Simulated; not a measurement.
The numbers below are computed, except where a source is named.
Ac LXXV, 15 electrons, occupied as [Ne] 3s2 3p3 (the NIST ground configuration).

Level of theory: non-relativistic Kohn-Sham, LB94 model potential, spin-polarised, spherical densities, point nucleus; open shells are filled with parallel spins first (spin-orbit coupling, left out, can overturn this in heavy ions); relativity is left out, which matters for an element this heavy (a radial shooting solver on a logarithmic mesh with Libxc functionals).

Energy parts (hartree):
kinetic: 16844.3399
electron-nucleus: -34850.7739
Hartree: 1348.1323
(The LB94 potential has no energy functional, so no total or exchange-correlation energy is given.)

Orbitals (lengths in bohr, moments of r in powers of bohr; <r^-3> diverges for s and p1/2):
| orbital | occ. | eigenvalue (hartree) | <r^-3> |
|---|---|---|---|
| 1s up | 1 | -3694.870 | - |
| 1s down | 1 | -3694.874 | - |
| 2s up | 1 | -826.2758 | - |
| 2s down | 1 | -826.2413 | - |
| 2p up | 3 | -809.3869 | 26010 |
| 2p down | 3 | -809.0566 | 25980 |
| 3s up | 1 | -345.1813 | - |
| 3s down | 1 | -344.0704 | - |
| 3p up | 3 | -338.6353 | 6958 |
| 3p down | 0 | -337.7154 | 7020 |

The highest occupied level is 3p up at -9214.7 eV. The spin density at the nucleus is -6.30 e/bohr^3 (1s -28.01, 2s 56.51, 3s -34.80).

Timing: the calculation behind this took 0.08 s of wall time on one thread (processor not recorded).
